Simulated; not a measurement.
**Which method gave which barrier?**

Saddle point of CH$_{9}$NOSi, closed shell (CH₆OSi ([CH3][O][SiH3]) + NH₃ → CH₇NOSi ([CH3][O][SiH2][NH2]) + H₂; bonds formed: Si1–N8, H2–H7; bonds broken: Si1–H2, H7–N8), PBE0-D4/def2-TZVP structure:

| atom | x (Å) | y (Å) | z (Å) |
| --- | --- | --- | --- |
| Si1 | -0.2437 | -0.7410 | 0.5339 |
| H2 | 1.0531 | 0.6203 | 0.5657 |
| O3 | -1.1917 | 0.2914 | -0.3218 |
| C4 | -1.1208 | 1.6899 | -0.4465 |
| H5 | -0.0532 | -0.7150 | 2.0072 |
| H6 | -1.0943 | -1.9565 | 0.3184 |
| H7 | 1.6062 | -0.2849 | 0.1555 |
| N8 | 1.3379 | -1.3998 | -0.2340 |
| H9 | -1.3570 | 1.9604 | -1.4786 |
| H10 | -0.1259 | 2.0681 | -0.1920 |
| H11 | -1.8560 | 2.1599 | 0.2128 |
| H12 | 1.3173 | -1.4277 | -1.2474 |
| H13 | 1.7277 | -2.2650 | 0.1267 |

Computed with an electronic-structure code (basis: def2-TZVPP, with def2-QZVPP for the basis limit); correlated methods freeze the cores. B3LYP uses VWN-RPA correlation. Extrapolation: Hartree–Fock as exp(−7.88 √X), correlation as X^−2.97. Four methods, as single points on the PBE0-D4 structures, gave these electronic barriers from the start structure: 165.7, 175.4, 192.7, 237.3 kJ/mol.

(1) The methods were, in alphabetical order, B3LYP-D4, BHLYP-D4, BLYP-D4, HF. Which gave which? (Judge from chemistry; the calculation decides.)

No T1 diagnostic of these runs exceeds 0.012.

Answers

(1) The calculation gives: BLYP-D4 165.7; B3LYP-D4 175.4; BHLYP-D4 192.7; HF 237.3 kJ/mol. For comparison, CCSD(T) at an estimated basis limit (MP2 extrapolated from triple and quadruple zeta, plus CCSD(T) − MP2 in triple zeta) gives 182.9 kJ/mol.

Labels in which every atom is bracketed show which atoms are joined, not bond orders.

For scale, one of the runs: CCSD(T)/def2-TZVPP, 261 basis functions, launched by `dft run in.yaml --threads 4 --pin off --events-out ev --progress --plain --max-ram 9574MiB`. Hardware: 4 CPU threads of an Arm Neoverse V2, shared host. Wall time 2.6 min; peak host memory 6.2 GiB.
